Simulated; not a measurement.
# Ligand exchange: SiH2(CH3)Br + Mg(CH3)(NH2) → SiH2(CH3)(NH2) + Mg(CH3)Br

Species: SiH2(CH3)Br, singlet; Mg(CH3)(NH2), singlet; SiH2(CH3)(NH2), singlet; Mg(CH3)Br, singlet. The partners trade Br for NH2: Si–Br and Mg–NH2 bonds give way to Si–NH2 and Mg–Br.

Shapes, held fixed at every level: PBE0-D4/def2-TZVP. Flexible molecules stand in one conformer, not always the lowest. Programs: an electronic-structure code. Electronic energies: no zero-point or thermal term.

```csv
level,kind,ΔE (kJ/mol),less CCSD(T)/def2-TZVPP,core time (sum over the molecules)
PBE-D4/def2-TZVPP,GGA,-98.6,+6.6,18 s
r2SCAN-D4/def2-TZVPP,meta-GGA,-107.9,-2.7,36 s
BHLYP-D4/def2-TZVPP,global hybrid,-115.8,-10.6,21 s
PBE0-D4/def2-TZVPP,global hybrid,-107.2,-2.0,19 s
r2SCAN0-D4/def2-TZVPP,global hybrid,-112.9,-7.7,34 s
wB97M-V/def2-TZVPP,range-separated hybrid,-107.3,-2.1,82 s
wB97X-V/def2-TZVPP,range-separated hybrid,-108.7,-3.5,58 s
CCSD(T)/def2-TZVPP,coupled cluster or CI,-105.2,0.0,6.6 min
```

The highest level, CCSD(T)/def2-TZVPP, gives ΔE = -105.2 kJ/mol; the levels span -115.8 to -98.6. The column of differences is taken from that level and isn't an error. No measured value is set beside it here. Relativity is left out for Br. Outer-core shells of Br, Mg are correlated, in sets that cover them unevenly. Core time is wall time times threads, on shared x86 and Arm servers, and rough.

Run times: 35 timed runs behind this (inputs of 6 to 10 atoms) took 1.1 s to 1.8 min of wall time each (median 4.1 s), on 2 threads (processor not recorded). Among them: PBE-D4/def2-TZVPP single point (4 runs), 1.1 to 3.2 s each; PBE0-D4/def2-TZVP vibrational analysis (3 runs), 42 s to 1.8 min each. Each time covers all that its run computed. The program was a development build.
